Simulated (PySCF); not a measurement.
**Electron correlation in Pa⁵⁵⁺ (protactinium, charge +55)**

Starting occupation: [Kr]. All numbers are calculated (PySCF 2.14, X2C-1e with screened-nucleus spin-orbit coupling, Gaussian nucleus, in an uncontracted even-tempered set (18 s from 3.8 bohr⁻², ratio 2.6; 16 p from 5 bohr⁻², ratio 2.6; 11 d from 5 bohr⁻², ratio 2.6; 5 f from 5.1 bohr⁻², ratio 2.8)). Frozen: [Ar] 3d10; 8 electrons correlated; the 114 highest virtual spinors left out.

MP2 pair energies summed by pair of shells (mhartree):

```tsv
pair	energy	share (%)
4p3/2-4p3/2	-136.70	41.2
4p1/2-4p3/2	-107.72	32.5
4p3/2-4s1/2	-32.19	9.7
4p1/2-4p1/2	-27.11	8.2
4p1/2-4s1/2	-16.26	4.9
4s1/2-4s1/2	-11.46	3.5
```

Total MP2 correlation energy: -331.44 mhartree.

The virtual space was cut to 74 spinors, which keep -327.28 of the -331.44 mhartree of MP2 correlation.

| level | correlation energy (mhartree) |
| --- | --- |
| CCSD | -345.97 |
| (T) | -1.59 |
| CCSD(T) | -347.56 |

Diagnostics: T1 = 0.00010, largest double amplitude 0.030.

Cost of the coupled-cluster step: 130 s of wall time on 1 thread of Neoverse-V1 (shared host), for 8 occupied and 74 virtual spinors.

At this charge the one-electron X2C treatment keeps the bare 1/r₁₂, with no two-electron picture change or Breit term. The effect here is smaller than on the frozen 1s shell.
